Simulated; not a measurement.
Input:

Input:
```yaml
crystal:
  periodic: [false, false, false]
  atoms:
    - {symbol: In, position_ang: [0.00159931, 0.17590734, -0.07020517]}
    - {symbol: F, position_ang: [-1.01139460, -1.50660082, 0.36526912]}
    - {symbol: F, position_ang: [0.01735285, 1.90863551, -0.76174243]}
    - {symbol: F, position_ang: [0.98533441, -1.35975244, 0.77870148]}
basis:
  gaussian:
    orbitals: def2-TZVPD
hamiltonian:
  xc: {name: CAM-B3LYP}
total_charge: 1
magnetization: {spin_polarized: true, initial_magnetization: 1}
output: {forces: true}
```

Predict the final energy.

-489.31639 Eh (CAM-B3LYP/def2-TZVPD). The basis has 176 functions.
